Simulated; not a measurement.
The numbers below are computed, except where a source is named.
Ionisation of neutral polonium, [Hg] 6p4, to Po+, [Hg] 6p3, under several functionals. Scalar-relativistic Kohn-Sham, spin-polarised, spherical densities, point nucleus; open shells are filled with parallel spins first (spin-orbit coupling, left out, can overturn this in heavy ions); a radial shooting solver on a logarithmic mesh with Libxc functionals.

[
 {"functional": "PBEsol", "E(Po) (hartree)": "-22186.9202", "Exc (hartree)": "-397.0240", "IE (eV)": "8.216", "-e(HOMO) (eV)": "4.942", "<r> HOMO (bohr)": "2.841", "IE error (eV)": "-0.202"},
 {"functional": "exchange-only LDA", "E(Po) (hartree)": "-22172.1969", "Exc (hartree)": "-382.2532", "IE (eV)": "7.072", "-e(HOMO) (eV)": "3.922", "<r> HOMO (bohr)": "2.901", "IE error (eV)": "-1.346"},
 {"functional": "RPBE", "E(Po) (hartree)": "-22193.3412", "Exc (hartree)": "-403.4283", "IE (eV)": "8.083", "-e(HOMO) (eV)": "4.806", "<r> HOMO (bohr)": "2.873", "IE error (eV)": "-0.335"},
 {"functional": "PW91", "E(Po) (hartree)": "-22194.7067", "Exc (hartree)": "-404.7857", "IE (eV)": "8.281", "-e(HOMO) (eV)": "4.979", "<r> HOMO (bohr)": "2.852", "IE error (eV)": "-0.137"},
 {"functional": "LDA (Slater exchange, Perdew-Zunger correlation)", "E(Po) (hartree)": "-22181.0300", "Exc (hartree)": "-391.1736", "IE (eV)": "8.665", "-e(HOMO) (eV)": "5.292", "<r> HOMO (bohr)": "2.842", "IE error (eV)": "+0.247"},
 {"functional": "BP86", "E(Po) (hartree)": "-22195.1566", "Exc (hartree)": "-405.2268", "IE (eV)": "8.413", "-e(HOMO) (eV)": "5.098", "<r> HOMO (bohr)": "2.846", "IE error (eV)": "-0.005"}
]

NIST Atomic Spectra Database: 8.418 eV (measured). Closest: BP86. The Delta-SCF values span 1.59 eV, the total energies 22.96 hartree. The highest occupied level is 6p. Open shells are spherical and high-spin; term and fine-structure splittings are not resolved. Spin-orbit splitting is averaged out at the scalar-relativistic level.

Cost: 12 timed runs behind this took 0.35 to 0.49 s of wall time each (median 0.38 s), on one thread (processor not recorded).
